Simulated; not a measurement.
One change: `CC(C)(C)[CH2][Ga]([F])[F]` becomes `CC(C)(C)C[SiH3]`.

PBE0-D4/def2-TZVP geometries, multiplicity 1. Each molecule was computed in one conformer, which needn't be the lowest.

Scalar relativity is left out up to krypton.

| property | `CC(C)(C)[CH2][Ga]([F])[F]` |
| --- | --- |
| LUMO energy (PBE/def2-TZVPP) / eV | -1.56 |
| HOMO energy (PBE/def2-TZVPP) / eV | -7.44 |
| HOMO energy (ωB97M-V/def2-TZVPP) / eV | -10.98 |
| HOMO–LUMO gap (PBE/def2-TZVPP) / eV | 5.89 |
| HOMO–LUMO gap (B3LYP/def2-TZVPP) / eV | 7.58 |
| HOMO–LUMO gap (PBE0/def2-TZVPP) / eV | 8.13 |

Task: Give the same properties after the change, and the shifts. (Best estimate.)

Result: The calculation gave: 
```
                             property  `CC(C)(C)C[SiH3]`  shift
    LUMO energy (PBE/def2-TZVPP) / eV              -0.14   1.42
    HOMO energy (PBE/def2-TZVPP) / eV              -7.12   0.32
HOMO energy (ωB97M-V/def2-TZVPP) / eV             -10.60   0.38
  HOMO–LUMO gap (PBE/def2-TZVPP) / eV               6.98   1.09
HOMO–LUMO gap (B3LYP/def2-TZVPP) / eV               8.57   0.99
 HOMO–LUMO gap (PBE0/def2-TZVPP) / eV               9.04   0.91
```

With PBE0 the HOMO rises by 0.39 eV and the LUMO rises by 1.28 eV, so the gap widens by about 0.89 eV. PBE moves the HOMO by 0.32 eV and ωB97M-V by 0.38 eV.

B3LYP here is the variant with VWN-RPA as its local correlation; programs differ in this.

Positive LUMOs are unbound, so they and the gaps depend on the basis.

Wall times of runs on species here (19 to 20 atoms): PBE0-D4/def2-TZVPP single point (2 runs), 4.3 to 4.9 s each; B97M-V/def2-TZVPP single point (2 runs), 6.5 to 7 s each; wB97M-V/def2-TZVPP single point (2 runs), 9 to 11 s each; PBE0-D4/def2-TZVP relaxation (2 runs), 15 to 33 s each. They ran on one NVIDIA H100 GPU, with 2 to 4 threads of AMD EPYC 7R13. The hosts and some GPUs were shared, so the times are rough. The program was a development build.
